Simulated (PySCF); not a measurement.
Family: O-capped tin trimers [(RSn)3O(OH)3(HCO2)3]+. All species are isolated molecules in the gas phase. Each species was relaxed from one start; no search for lower structures was made at this level. In the def2 sets, heavy atoms carry core potentials.

Method: B3LYP-D3(BJ)/def2-SVP // PBE0-D3(BJ)/def2-SVP in PySCF. B3LYP has the VWN-RPA correlation part, as in Gaussian. Excitations are Tamm–Dancoff values on a coarser integration grid. The basis has no diffuse functions, so Rydberg states are missing or too high.

```tsv
species	HOMO (eV)	S1 oscillator strength	LUMO (eV)	T1 excitation (TDA) (eV)	S1–T1 gap (TDA) (eV)
R = CH3 ([(CH3Sn)3O(OH)3(HCO2)3]+)	-11.27	0.000	-4.43	5.64	0.54
R = i-C3H7	-10.48	0.091	-4.37	4.89	0.67
R = CF3	-11.94	0.001	-5.53	5.10	0.77
R = CF3CH2 ([(CF3CH2Sn)3O(OH)3(HCO2)3]+)	-11.72	0.003	-4.84	5.69	0.52
```
